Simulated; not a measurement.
Abridged output of a molecular run:

```
Functional definition: HF
1384 factors; integrals over basis functions are off by at most 1.4e-3 eV
mean field evaluation 1: about -11684.0114 eV, gradient 3.7e1 eV
mean field evaluation 2: about -11684.2039 eV, gradient 3.7e1 eV
mean field evaluation 4: about -11687.4619 eV, gradient 4.9e0 eV
mean field evaluation 8: about -11687.5229 eV, gradient 1.5e-1 eV
mean field -11687.52298971 eV, -429.5085477844 hartree, gradient 7.5e-7 eV, S^2 0.000000; 0 other end points of the search recorded, 0 dependent functions left out
7 core orbitals not correlated: weight in the atoms' cores, before any rotation towards them, 1.000 or more for the frozen orbitals, at most 0.000 for the correlated occupied ones
reference -11687.52298971 eV, -429.5085477844 hartree; 22, 22 occupied and 109, 109 virtual orbitals, 1384 factors
second order -30.10541493 eV of doubles, -0.00000000 eV of singles
cycle   1  -30.90113720 eV  change   -8.0e-1 eV  update   1.1e-1
cycle   2  -31.59406830 eV  change   -6.9e-1 eV  update   3.1e-2
cycle   3  -31.76587192 eV  change   -1.7e-1 eV  update   1.5e-2
cycle   4  -31.76183954 eV  change    4.0e-3 eV  update   2.9e-3
cycle   5  -31.76165086 eV  change    1.9e-4 eV  update   1.2e-3
cycle   6  -31.76226127 eV  change   -6.1e-4 eV  update   3.6e-4
cycle   7  -31.76207888 eV  change    1.8e-4 eV  update   1.4e-4
cycle   8  -31.76197903 eV  change    1.0e-4 eV  update   5.0e-5
cycle   9  -31.76198684 eV  change   -7.8e-6 eV  update   1.9e-5
perturbative correction -0.76144178 eV, -0.0279824692 hartree
Total energy: -11720.04641833 eV, -430.7037617408 hartree
```

Its atoms:

Cartesian coordinates in Å:
```
C 1.4193 -1.3383 0.6571
O 0.0270 -1.2957 0.4437
C -0.3598 -0.6805 -0.7541
C -0.4058 0.8330 -0.6979
F 0.8805 1.3556 -0.7539
C -1.0859 1.3409 0.5440
F -1.3278 2.6938 0.4341
H 1.8451 -0.3441 0.8246
H 1.5849 -1.9546 1.5408
H 1.9329 -1.7967 -0.1980
H 0.2970 -0.9785 -1.5833
H -1.3685 -1.0410 -0.9782
H -0.9371 1.2067 -1.5815
H -0.4589 1.1710 1.4216
H -2.0429 0.8283 0.6810
```

(1) Which basis set was used?
A. def2-SVP
B. def2-TZVPPD
C. def2-SVPD
D. cc-pV(T+d)Z

(2) Write the keys of the input that set method, charge and spin (a neutral closed shell needs none for the last two).

Answers

(1) A. It gives 138 functions.

(2) 
```yaml
correlation: {method: ccsd_t}
```

Wall time of a run on this molecule (15 atoms): CCSD(T)/def2-SVP single point, 72 s. It ran on 4 threads of AMD EPYC 7571. The host was shared with other jobs. The program was a development build.
